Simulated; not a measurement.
Results of a calculation; reference values are marked as such.
Task: Level of theory: Dirac Kohn-Sham, PBE, spin-unpolarised, spherical densities, point nucleus; open shells are shared between the two j in proportion to 2j + 1 (a radial shooting solver on a logarithmic mesh with Libxc functionals). Each species is in its NIST ground configuration. Rank Lu+, Sc+, Lr+ by mean radius of the outermost orbital (bohr), largest first.

Result: Sc+ 3.37, Lu+ 3.27, Lr+ 3.18.

Time and hardware: 6 timed runs behind this took 0.05 to 0.15 s of wall time each (median 0.12 s), on one thread (processor not recorded).
